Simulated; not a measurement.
Problem. Coulomb parameter of the 4d shell of the cadmium ion Cd+ in the model configuration [Kr] 4d8 5s1 5p2, as a second difference U = [E(n + 0.25) + E(n - 0.25) - 2 E(n)] / (0.25)^2 with all orbitals relaxed. "Bare": the charge of the atom changes with n. "Screened": the 5p shell takes up the change at fixed total charge, which measures U(4d,4d) + U(5p,5p) - 2 U(4d,5p). All-electron calculation, Dirac Kohn-Sham, PBE, spin-unpolarised, spherical densities, finite nucleus; open shells are shared between the two j in proportion to 2j + 1; Fermi nuclear charge, rms radius 4.6087 fm. Program: a radial shooting solver on a logarithmic mesh with Libxc functionals. Estimate both.

Solution. U(bare) = 13.858 eV, U(screened by 5p) = 3.990 eV, against the Slater integral F0(4d,4d) = 20.751 eV with frozen orbitals.

Cost: 5 timed runs behind this needed 0.11 to 0.14 s of wall time each (median 0.12 s), on one thread (processor not recorded).
